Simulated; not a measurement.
`CSC(=N)BO`, relaxed with RKS PBE0-D4/def2-TZVP from a PBE-D4/def2-SVP geometry. The force threshold is 0.005 eV/Å; the program also tests the step.

Charge 0, multiplicity 1.

Start:

```xyz
12

C    -1.682    0.513   -1.151
S    -1.531   -0.443    0.394
C     0.200   -0.444    0.743
N     0.707   -1.035    1.780
B     1.345    0.267   -0.149
O     2.575    0.098    0.363
H    -1.135    0.031   -1.983
H    -2.764    0.516   -1.385
H    -1.338    1.555   -1.021
H     0.021   -1.509    2.391
H     1.189    0.898   -1.175
H     2.414   -0.448    1.192
```

| step | energy (eV) | largest force (eV/Å) | largest move (Å) |
| --- | --- | --- | --- |
| 1 | -17213.1919 | 1.132 | 0.000 |
| 2 | -17213.2499 | 0.433 | 0.035 |
| 3 | -17213.2613 | 0.112 | 0.032 |
| 4 | -17213.2638 | 0.098 | 0.040 |
| 5 | -17213.2645 | 0.025 | 0.011 |
| 6 | -17213.2645 | 0.035 | 0.006 |
| 7 | -17213.2646 | 0.004 | 0.003 |

End:

```xyz
12

C    -1.659    0.508   -1.140
S    -1.519   -0.437    0.386
C     0.192   -0.449    0.749
N     0.661   -1.041    1.779
B     1.323    0.258   -0.139
O     2.563    0.117    0.334
H    -1.124    0.031   -1.959
H    -2.724    0.518   -1.373
H    -1.317    1.533   -1.010
H    -0.039   -1.500    2.362
H     1.142    0.874   -1.145
H     2.500   -0.412    1.155
```

Hardware: 4 threads of a server CPU on a shared host. Wall time 46 s, peak host memory 0.66 GiB.

Hardware for the timed run behind this: 4 threads of Intel Xeon Platinum 8375C. The machine was shared with other jobs. The program was a development build.
